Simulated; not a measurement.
```yaml
crystal:
  periodic: [false, false, false]
  atoms:
    - {symbol: Cr, position_ang: [-0.183909, 0.196063, 0.011578]}
    - {symbol: O, position_ang: [-0.070127, 0.066179, 2.098844]}
    - {symbol: H, position_ang: [-0.045280, 0.960285, 2.496516]}
    - {symbol: H, position_ang: [0.837841, -0.286976, 2.217284]}
    - {symbol: O, position_ang: [-0.112347, 0.130709, -2.080872]}
    - {symbol: H, position_ang: [-1.016224, 0.163932, -2.454946]}
    - {symbol: H, position_ang: [0.188591, -0.791257, -2.231391]}
    - {symbol: O, position_ang: [1.769445, -0.066991, 0.048922]}
    - {symbol: C, position_ang: [2.651102, 0.861309, -0.155178]}
    - {symbol: C, position_ang: [4.073338, 0.316773, -0.281599]}
    - {symbol: F, position_ang: [4.159438, -0.551617, -1.312566]}
    - {symbol: F, position_ang: [4.428074, -0.347174, 0.842829]}
    - {symbol: F, position_ang: [4.981506, 1.296888, -0.486592]}
    - {symbol: C, position_ang: [2.420266, 2.237926, -0.216696]}
    - {symbol: C, position_ang: [1.112591, 2.747904, -0.074491]}
    - {symbol: C, position_ang: [0.808376, 4.233005, -0.034949]}
    - {symbol: F, position_ang: [-0.160281, 4.557923, -0.919332]}
    - {symbol: F, position_ang: [1.905214, 4.966813, -0.319293]}
    - {symbol: F, position_ang: [0.367904, 4.604449, 1.195416]}
    - {symbol: O, position_ang: [0.082406, 1.977518, 0.071056]}
    - {symbol: H, position_ang: [3.260503, 2.928768, -0.342824]}
    - {symbol: O, position_ang: [-1.978155, 0.028835, -0.008752]}
    - {symbol: C, position_ang: [-2.802733, -0.960180, 0.121476]}
    - {symbol: C, position_ang: [-4.268354, -0.569421, 0.141601]}
    - {symbol: F, position_ang: [-4.637990, -0.014958, -1.040858]}
    - {symbol: F, position_ang: [-4.518051, 0.344869, 1.104938]}
    - {symbol: F, position_ang: [-5.059576, -1.640271, 0.361533]}
    - {symbol: C, position_ang: [-2.365506, -2.298886, 0.206175]}
    - {symbol: C, position_ang: [-1.005648, -2.603735, 0.106122]}
    - {symbol: C, position_ang: [-0.541376, -4.058733, 0.164227]}
    - {symbol: F, position_ang: [0.335931, -4.238373, 1.175168]}
    - {symbol: F, position_ang: [0.084181, -4.401272, -0.985819]}
    - {symbol: F, position_ang: [-1.568541, -4.918243, 0.347475]}
    - {symbol: O, position_ang: [-0.032392, -1.768933, -0.082340]}
    - {symbol: H, position_ang: [-3.100259, -3.103106, 0.317341]}
basis:
  gaussian: {orbitals: def2-SVP, initial_orbitals: start.molden}
hamiltonian: {xc: pbe}
correlation: {method: rpa}
scf: {omitted_lower_state_checks: [starts]}
```

The file start.molden holds the orbitals of an earlier run on this structure, at another level or in another basis.

```sh
$ dft run in.yaml --threads 2 --pin off --events-out ev --progress --plain --max-ram 32768MiB --backend cuda --devices 0, --max-vram 18GiB
```

Shortened log:

```
Functional definition: PBE
4447 factors; integrals over basis functions are off by at most 1.4e-3 eV
mean field evaluation 1: about -83668.6749 eV, gradient 2.7e1 eV
mean field evaluation 2: about -83670.5060 eV, gradient 1.7e0 eV
mean field evaluation 4: about -83670.5704 eV, gradient 7.4e-2 eV
mean field evaluation 8: about -83670.5460 eV, gradient 2.8e-6 eV
mean field -83670.54595351 eV, -3074.8358498584 hartree, gradient 4.4e-6 eV, S^2 0.000000; 0 other end points of the search recorded, 0 dependent functions left out; unrestricted orbitals would lower it
mean field evaluation 16: about -83434.6088 eV, gradient 5.3e0 eV
mean field evaluation 32: about -83436.3842 eV, gradient 3.3e-4 eV
33 core orbitals not correlated: weight in the atoms' cores, before any rotation towards them, 1.000 or more for the frozen orbitals, at most 0.000 for the correlated occupied ones
reference -83421.43547655 eV, -3065.6812086835 hartree; 90, 90 occupied and 330, 330 virtual orbitals, 4447 factors
Error: the energy between an occupied orbital and the lowest state that it is excited into in its spin channel is -0.3753 eV and must be positive: a state without a gap has no random-phase energy
```

Can the result of this run be used?

No. The run stopped with an error. The reference has no gap: an occupied orbital lies above an empty one, and the correlation energy can't be formed.

Run time: the run behind this (35 atoms in its input) lasted 23 s of wall time on one NVIDIA H100 GPU, with 2 threads of AMD EPYC 7R13. The host and GPU were shared, and the program was a development build.
